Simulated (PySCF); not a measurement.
Checking a proposed structure

A compound C$_{6}$H$_{14}$O$_{2}$Si gives the data below (simulated from a calculation) and was assigned the structure `CC(C)(C)CC(=O)O[SiH3]`.

13C{1H} NMR (computed): δ 165.9 (CH), 27.3 (CH3, 3C), 21.2 (C), -5.8 (CH3).

1H NMR (300 MHz, computed): δ 8.13 (s, 1H), 5.09 (q, 1H), 1.03 (s, 9H), 0.40 (d, 3H).

PySCF 2.14 calculation with coordinates at the GFN2-xTB level and PBE0/pcSseg-1 with gauge-including orbitals; rapidly exchanging positions averaged, in vacuum, one conformer, non-relativistic Hamiltonian.

Scale: TMS for 1H, 13C (reference shieldings calculated alike).

Problem. Compare with the shifts computed for the proposed structure, pairing carbons in order of shift.

Solution. Structure with atom numbers: `[CH3:1][C:2]([CH3:3])([CH3:4])[CH2:5][C:6](=[O:7])[O:8][SiH3:9]` (H(Xn): hydrogen on atom n).

| atom | computed for proposal | given list | difference |
| --- | --- | --- | --- |
| C6 | 180.3 | 165.9 | +14.4 |
| C5 | 52.1 | 27.3 | +24.8 |
| C2 | 33.8 | 27.3 | +6.5 |
| C1 | 30.9 | 27.3 | +3.6 |
| C3 | 30.9 | 21.2 | +9.7 |
| C4 | 30.9 | -5.8 | +36.7 |

The rms difference is 19.6 ppm and the largest +36.7 ppm at C4 (methyl carbon). The carbon types in order of shift don't match either: C, CH2, C, CH3, CH3, CH3 for the proposal against CH, CH3, CH3, CH3, C, CH3 in the data. The proposal doesn't fit.

Problem. Which isomer fits?

Solution. `C(O[Si@@H](C)C(C)(C)C)=O`.

1. Carbon types of the structure: 1 × C, 1 × CH, 4 × CH3, leaving 1 H on heteroatoms.
2. δC 165.9: carbonyl carbon.
3. δC 27.3: methyl carbon; saturated and bonded to C and H only.
4. δC -5.8: methyl carbon bonded to Si; an electropositive neighbour leaves it electron-rich and shielded.
5. δH 0.40: hydrogen on a methyl carbon bonded to Si; an electropositive neighbour shields it, as in TMS itself.

Other isomers checked: CC(C)(C)C(=O)C[SiH2]O (rms 29.6 ppm); CO[C@H](OC1CC1)[SiH2]C (rms 32.4 ppm).

This is the structure that produced the data.

Shifts are as computed. Against solution values, carbons near 30 ppm lie about +3 ppm off and those near 130 ppm about +5 ppm. Of 1309 compounds with measured shifts, 239 miss one by over three times the rms of a fit or turn the order of signals round; such compounds aren't used in these exercises. Multiplicities follow the n + 1 count of equivalent neighbours, as no J values were calculated; m marks all less simple cases, F and P coupling included.

Timing: 4 timed runs behind this (PBE0/pcSseg-1 NMR shielding; inputs of 23 atoms) took 57 s to 1.9 min of wall time each, on one thread of Arm Neoverse N1 or Arm Neoverse V1. The hosts were shared with other jobs, which can slow a run.
